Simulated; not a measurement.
Born–Oppenheimer molecular dynamics of AlF3H3Sb (8 atoms, charge 0, multiplicity 1). It starts from a relaxed structure.

These are results of RKS PBE/def2-SVP, not measurements.

```json
{
  "ensemble": "NVE (velocity Verlet)",
  "time step": "0.5 fs",
  "steps asked": "500",
  "starting velocities drawn for": "100 K",
  "seed": "942735"
}
```

Frames 5 fs apart, positions in Å, forces in eV/Å.

Velocities at 10.0 fs (Å/ps):

```
F 0.44 -0.95 3.23
Al -1.09 0.63 0.65
F 1.32 -0.78 -2.33
F -1.19 -0.65 0.11
Sb 0.07 0.33 -0.05
H -2.36 8.02 -15.89
H 3.48 -10.07 -8.61
H 8.34 -10.35 -6.07
```

```xyz
8
Properties=species:S:1:pos:R:3:forces:R:3 time_fs=10.0 energy_less_start_eV=0.015 T=80
F 1.490 0.249 -1.722 0.32 0.17 -0.11
Al -0.073 -0.200 -1.403 -0.60 -0.12 -0.17
F -0.286 -1.760 -0.795 -0.07 0.07 0.01
F -1.359 0.496 -2.240 0.35 -0.14 0.21
Sb -0.496 -0.203 1.775 0.16 -0.14 -0.21
H -0.408 0.699 0.214 -0.07 0.01 0.14
H 1.155 -0.699 1.528 -0.15 0.07 0.11
H 0.035 1.278 2.504 0.06 0.08 0.03
8
Properties=species:S:1:pos:R:3:forces:R:3 time_fs=15.0 energy_less_start_eV=0.035 T=55
F 1.494 0.245 -1.707 0.13 0.14 -0.09
Al -0.081 -0.197 -1.401 -0.26 -0.13 -0.16
F -0.280 -1.764 -0.807 -0.10 0.04 0.04
F -1.363 0.492 -2.239 0.23 -0.07 0.11
Sb -0.495 -0.202 1.774 0.17 -0.13 -0.62
H -0.430 0.729 0.176 -0.07 -0.19 0.51
H 1.144 -0.738 1.500 -0.21 0.09 0.10
H 0.088 1.252 2.484 0.10 0.25 0.11
8
Properties=species:S:1:pos:R:3:forces:R:3 time_fs=20.0 energy_less_start_eV=0.024 T=70
F 1.499 0.243 -1.692 -0.22 0.10 -0.02
Al -0.091 -0.196 -1.400 0.30 -0.14 -0.06
F -0.276 -1.767 -0.818 -0.14 0.04 0.07
F -1.364 0.487 -2.236 0.04 0.06 0.01
Sb -0.495 -0.201 1.772 -0.13 0.25 0.21
H -0.466 0.722 0.239 0.00 -0.04 -0.11
H 1.095 -0.758 1.493 0.27 -0.08 -0.03
H 0.161 1.270 2.485 -0.12 -0.20 -0.08
8
Properties=species:S:1:pos:R:3:forces:R:3 time_fs=25.0 energy_less_start_eV=0.046 T=41
F 1.502 0.243 -1.678 -0.43 0.08 0.02
Al -0.098 -0.196 -1.399 0.71 -0.18 0.02
F -0.273 -1.769 -0.828 -0.18 0.01 0.09
F -1.365 0.483 -2.233 -0.13 0.17 -0.08
Sb -0.494 -0.199 1.771 0.03 -0.06 0.65
H -0.502 0.708 0.279 0.05 0.16 -0.58
H 1.094 -0.792 1.482 0.09 -0.02 -0.05
H 0.210 1.252 2.472 -0.14 -0.17 -0.06
8
Properties=species:S:1:pos:R:3:forces:R:3 time_fs=30.0 energy_less_start_eV=0.042 T=46
F 1.500 0.243 -1.664 -0.33 0.10 -0.03
Al -0.100 -0.197 -1.398 0.66 -0.16 0.01
F -0.272 -1.772 -0.838 -0.19 -0.08 0.10
F -1.367 0.480 -2.231 -0.16 0.18 -0.15
Sb -0.493 -0.197 1.771 0.17 -0.35 -0.22
H -0.529 0.719 0.208 0.06 -0.12 0.15
H 1.111 -0.828 1.461 -0.29 0.13 0.01
H 0.231 1.203 2.448 0.07 0.30 0.12
8
Properties=species:S:1:pos:R:3:forces:R:3 time_fs=35.0 energy_less_start_eV=0.046 T=41
F 1.493 0.245 -1.650 -0.02 0.17 -0.10
Al -0.095 -0.200 -1.397 0.20 -0.13 -0.10
F -0.274 -1.775 -0.845 -0.18 -0.15 0.11
F -1.371 0.481 -2.230 0.00 0.09 -0.08
Sb -0.492 -0.197 1.770 -0.05 0.08 -0.32
H -0.541 0.707 0.163 0.04 -0.17 0.52
H 1.073 -0.839 1.440 0.03 0.00 -0.03
H 0.263 1.212 2.445 -0.03 0.10 -0.01
8
Properties=species:S:1:pos:R:3:forces:R:3 time_fs=40.0 energy_less_start_eV=0.042 T=46
F 1.487 0.248 -1.638 0.29 0.26 -0.13
Al -0.089 -0.204 -1.398 -0.38 -0.14 -0.17
F -0.277 -1.780 -0.852 -0.16 -0.12 0.09
F -1.374 0.482 -2.231 0.25 -0.01 0.10
Sb -0.491 -0.195 1.769 -0.11 0.20 0.46
H -0.544 0.662 0.221 0.01 0.14 -0.15
H 1.042 -0.849 1.412 0.29 -0.09 -0.05
H 0.287 1.243 2.440 -0.18 -0.25 -0.16
8
Properties=species:S:1:pos:R:3:forces:R:3 time_fs=45.0 energy_less_start_eV=0.049 T=37
F 1.484 0.255 -1.627 0.39 0.29 -0.14
Al -0.086 -0.209 -1.399 -0.61 -0.15 -0.16
F -0.283 -1.787 -0.857 -0.14 -0.06 0.05
F -1.375 0.483 -2.230 0.35 -0.06 0.18
Sb -0.490 -0.194 1.769 0.17 -0.44 0.49
H -0.546 0.647 0.248 -0.03 0.28 -0.52
H 1.063 -0.872 1.376 -0.14 0.12 0.09
H 0.275 1.228 2.404 0.01 0.04 0.01
8
Properties=species:S:1:pos:R:3:forces:R:3 time_fs=50.0 energy_less_start_eV=0.039 T=50
F 1.486 0.266 -1.617 0.22 0.18 -0.14
Al -0.088 -0.215 -1.402 -0.35 -0.10 -0.08
F -0.291 -1.794 -0.861 -0.11 -0.06 0.03
F -1.372 0.484 -2.228 0.24 -0.03 0.05
Sb -0.489 -0.193 1.769 0.02 -0.26 -0.38
H -0.554 0.686 0.180 -0.03 -0.12 0.29
H 1.060 -0.873 1.357 -0.14 0.13 0.10
H 0.265 1.224 2.370 0.15 0.27 0.13
8
Properties=species:S:1:pos:R:3:forces:R:3 time_fs=55.0 energy_less_start_eV=0.043 T=45
F 1.490 0.279 -1.610 -0.15 0.02 -0.09
Al -0.094 -0.223 -1.406 0.19 -0.04 0.05
F -0.300 -1.802 -0.865 -0.09 -0.02 0.02
F -1.365 0.484 -2.224 0.04 0.05 -0.10
Sb -0.488 -0.193 1.769 -0.18 0.49 -0.25
H -0.570 0.702 0.166 -0.01 -0.25 0.44
H 1.033 -0.848 1.360 0.29 -0.07 -0.03
H 0.283 1.267 2.362 -0.09 -0.18 -0.03
8
Properties=species:S:1:pos:R:3:forces:R:3 time_fs=60.0 energy_less_start_eV=0.034 T=56
F 1.493 0.291 -1.603 -0.46 -0.10 -0.03
Al -0.097 -0.231 -1.409 0.60 -0.04 0.15
F -0.310 -1.811 -0.869 -0.06 0.06 -0.01
F -1.358 0.485 -2.222 -0.10 0.13 -0.15
Sb -0.487 -0.192 1.769 0.12 0.11 0.40
H -0.589 0.666 0.236 -0.02 0.04 -0.34
H 1.060 -0.832 1.361 0.06 0.01 0.00
H 0.285 1.277 2.351 -0.13 -0.22 -0.02
8
Properties=species:S:1:pos:R:3:forces:R:3 time_fs=65.0 energy_less_start_eV=0.040 T=48
F 1.490 0.303 -1.598 -0.48 -0.15 -0.02
Al -0.095 -0.239 -1.411 0.59 -0.02 0.16
F -0.321 -1.819 -0.873 -0.02 0.09 -0.04
F -1.352 0.487 -2.222 -0.10 0.12 -0.14
Sb -0.486 -0.191 1.769 0.23 -0.57 0.31
H -0.613 0.636 0.239 -0.02 0.15 -0.47
H 1.098 -0.814 1.363 -0.28 0.11 0.06
H 0.260 1.246 2.338 0.08 0.26 0.14
```

Of the whole run (250 fs, mean temperature of the second half 45 K): The conserved energy stayed within 0.023 meV per atom of its start (net change 0.008 meV per atom), so the integration is sound. The temperature averaged 0.45 of the 100 K drawn at the start: a run that starts near a minimum puts about half its kinetic energy into the potential. A run of 0.25 ps of so small a system gives no equilibrium averages.

Time of the run: 16 min on 2 threads of Arm Neoverse N1 (shared host), peak memory 0.13 GiB.
